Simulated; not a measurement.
Consider the formal exchange of groups at the Se–Si bond: `FC[Se][SiH3]` + `[AlH3]` → `FC[Se][AlH2]` + SiH₄.

Gas-phase electronic energies from the program, PBE0-D4/def2-TZVP geometries. CBS: MP2 limit from def2 TZ/QZ plus the TZ coupled-cluster correction, frozen cores. This one scheme is used for every species. DFT in def2-TZVPP. B3LYP here is the variant with VWN-RPA as its local correlation; programs differ in this. For Se outer-core shells are correlated without core-valence functions, which leaves a few kJ/mol of doubt a bond. Scalar relativity is left out up to krypton. Each species was taken in one conformer, which may not be the lowest. Close contacts that the SMILES don't draw, and that count in the energies: Al···F 2.01 Å in `FC[Se][AlH2]`.

`FC[Se][SiH3]`:

```xyz
9

F    -0.333    1.805    1.144
C    -1.107    1.129    0.240
Se   -1.088   -0.800    0.533
Si    1.024   -1.160   -0.243
H    -0.744    1.349   -0.765
H    -2.145    1.442    0.355
H     1.140   -2.625   -0.446
H     1.191   -0.437   -1.531
H     2.062   -0.702    0.712
```

`[AlH3]`:

Z-matrix (Å, degrees):
```
Al
H 1 1.586
H 1 1.586 2 120.0
H 1 1.586 2 120.0 3 -179.9
```

`FC[Se][AlH2]`:

Cartesian coordinates in Å:
```
F 0.517 -0.686 -0.622
C 0.511 -0.827 0.836
Se -0.224 0.823 1.539
Al -0.589 0.974 -0.834
H -0.108 -1.701 1.019
H 1.552 -0.987 1.105
H -1.950 0.398 -1.398
H 0.291 2.005 -1.645
```

SiH₄:

Cartesian coordinates in Å:
```
Si 0.000 0.000 0.000
H 1.267 -0.251 -0.732
H 0.102 1.283 0.739
H -0.245 -1.106 0.960
H -1.124 0.074 -0.967
```

```json
{"level": "PBE0-D4", "ΔE (kcal/mol)": "-16.3", "difference from CCSD(T)/CBS": "2.2"}
{"level": "B3LYP-D4", "ΔE (kcal/mol)": "-16.4", "difference from CCSD(T)/CBS": "2.1"}
{"level": "ωB97M-V", "ΔE (kcal/mol)": "-18.6", "difference from CCSD(T)/CBS": "-0.1"}
{"level": "B2PLYP", "ΔE (kcal/mol)": "-17.8", "difference from CCSD(T)/CBS": "0.7"}
{"level": "B3LYP", "ΔE (kcal/mol)": "-16.6", "difference from CCSD(T)/CBS": "1.9"}
{"level": "MP2/def2-TZVPP", "ΔE (kcal/mol)": "-18.7", "difference from CCSD(T)/CBS": "-0.2"}
{"level": "SCS-MP2/def2-TZVPP", "ΔE (kcal/mol)": "-18.4", "difference from CCSD(T)/CBS": "0.1"}
{"level": "CCSD(T)/def2-TZVPP", "ΔE (kcal/mol)": "-18.7", "difference from CCSD(T)/CBS": "-0.2"}
{"level": "HF/CBS(def2)", "ΔE (kcal/mol)": "-17.0", "difference from CCSD(T)/CBS": "1.5"}
{"level": "CCSD/CBS(def2)", "ΔE (kcal/mol)": "-18.2", "difference from CCSD(T)/CBS": "0.3"}
{"level": "CCSD(T)/CBS", "ΔE (kcal/mol)": "-18.5", "difference from CCSD(T)/CBS": "0"}
```

Largest T1 diagnostic among the species: 0.011.

In def2-TZVPP, CCSD(T) changes the Hartree–Fock value by −1.8 kcal/mol (the triples alone add −0.3 kcal/mol) and MP2 changes it by −1.8 kcal/mol.

CCSD(T)/CBS has its own doubt, a few kJ/mol and more with outer-core shells, so smaller differences from it don't rank the levels.

Wall-clock times of runs on species here (4 to 9 atoms): PBE0-D4/def2-TZVPP single point (4 runs), 0.35 to 2.5 s each on 2 to 4 threads; B97M-V/def2-TZVPP single point (2 runs), 1 to 2 s each on 2 threads; B3LYP-D4/def2-TZVPP single point (4 runs), 0.5 to 3.7 s each on 2 to 4 threads; PBE0-D4/def2-TZVP vibrational analysis (2 runs), 6 to 9 s each on 2 threads; PBE0-D4/def2-TZVP relaxation (4 runs), 1.1 to 34 s each on 2 to 4 threads; CCSD(T)/def2-TZVPP single point (4 runs), 0.85 to 84 s each on 2 to 4 threads. They ran on AMD EPYC 7B13 or Arm Neoverse V1 (where recorded). Some hosts were shared with other jobs. The program was a development build.
